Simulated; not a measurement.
Species: Tc I. Configuration: [Kr] 4d5 5s2. Method: Dirac Kohn-Sham, BLYP, spin-unpolarised, spherical densities, point nucleus; open shells are shared between the two j in proportion to 2j + 1; computed with a radial shooting solver on a logarithmic mesh with Libxc functionals.

Normalised radial functions P(r) = r R(r) (large component), r in bohr:

```
   r/bohr * 4p3/2, o 5s1/2 (the largest magnitude, 1.02, reaches the edge; | marks zero, & curves that meet)
 0.001163                             &
 0.001552                             &
 0.002086                             *o
 0.002783                             *o
 0.003711                             *o
  0.00499                             *o
 0.006655                             *o
 0.008876                             |*o
  0.01193                             |*o
  0.01592                             | &
  0.02123                             | o*
  0.02831                             |o  *
  0.03807                             |o    *
  0.05077                            o|       *
  0.06772                           o |        *
  0.09105                          o  |        *
   0.1214                          o  |     *
    0.162                            &|
   0.2178                    *        |  o
   0.2904              *              |    o
   0.3874                 *           |  o
   0.5208                           o |*
   0.6946                      o      |                *
   0.9265                      o      |                          *
    1.246                            o|                        *
    1.661                             |       o       *
    2.216                             |      *       o
    2.979                             | *             o
    3.973                             *            o
      5.3                             *      o
    7.125                             *  o
    9.503                             *o
```

4p3/2: eigenvalue -44.191 eV, 2 radial nodes at r = 0.157, 0.509 bohr, <r> = 1.18 bohr, 90 % of the charge inside 1.75 bohr. 5s1/2: eigenvalue -4.956 eV, 4 radial nodes at r = 0.0433, 0.174, 0.482, 1.28 bohr, <r> = 3.31 bohr, 90 % of the charge inside 4.98 bohr.

The calculation behind this took 0.18 s of wall time on one thread of Arm Neoverse N1. The host was shared, so the time is rough.
